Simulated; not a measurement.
System: BHI, net charge -1, singlet state. 
Coordinates optimised at B3LYP-D3(BJ)/def2-TZVP:
SMILES: [BH-]I
```xyz
3

B     -1.0393    -1.8854     0.4400
H     -1.9445    -1.6313    -0.3611
I      0.1347     0.2087    -0.0347
```
Charge -1, spin multiplicity 1.

Basis-set convergence of Hartree-Fock and MP2 correlation energies (hartree) with the program. Correlated levels leave the core frozen; radicals and triplets are spin-unrestricted; no spin-orbit term is included. The frozen core is the preceding noble-gas configuration, with the filled d and f shells of earlier blocks. Past Kr the def2 sets carry scalar-relativistic core potentials. This anion needs diffuse functions, which these sets lack.

In all three bases the restricted Hartree-Fock reference is not the lowest determinant (it is unstable towards a spin-unrestricted solution); the HF and MP2 entries are those of the restricted reference. 

```csv
basis,functions,E(HF),"E(corr, MP2)"
def2-SVP,45,-321.84389,-0.17594
def2-TZVPP,95,-321.88707,-0.23993
def2-QZVPP,169,(withheld),(withheld)
```

Question: Some entries are withheld; supply them.

Answer: 
- def2-QZVPP, E(HF): -321.88963
- def2-QZVPP, E(corr, MP2): -0.26746
